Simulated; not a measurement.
Reactions of `C=C(C)C=O`.

Gas-phase electronic energies from the program, PBE0-D4/def2-TZVP geometries. CCSD(T)/CBS adds triple-zeta CCSD(T) − MP2 to the extrapolated MP2 energy (def2 sets, frozen cores). This one scheme is used for every species. Functionals use def2-TZVPP. Each species was taken in one conformer, which may not be the lowest.

| reaction | HF/CBS(def2) (kcal/mol) | r2SCAN-D4 (kcal/mol) | PBE-D4 (kcal/mol) |
| --- | --- | --- | --- |
| `C=C(C)C=O` + `[SiH3]C1O[SiH2]1` → `O=CC1([SiH3])O[SiH2]1` + `C=CC` | 1.3 | 0.7 | 0.5 |
| `C=C(C)C=O` → `C#COCC` | 43.8 | 45.5 | 45.3 |
| `C=C(C)C=O` + `N=CS` → `C=C(C)SC=N` + `C=O` | 15.2 | 13.6 | 12.4 |
| `C=C(C)C=O` + `C=N` → `C=NC(=C)C` + `C=O` | 11.3 | 11.3 | 10.5 |

Task: Give the CCSD(T)/CBS values in the same order. (An estimate is asked.)

Result: Computed: 0.9, 43.5, 11.8, 10.9 kcal/mol.

Largest T1 diagnostic: 0.016, for `O=CC1([SiH3])O[SiH2]1`.

Wall times of runs on species here: CCSD(T)/def2-TZVPP single point (10 runs), 1 s to 15 min each. They ran on 2 to 4 threads of various AMD EPYC, Arm Neoverse and Intel Xeon processors (where recorded). Some shared hosts; development build.
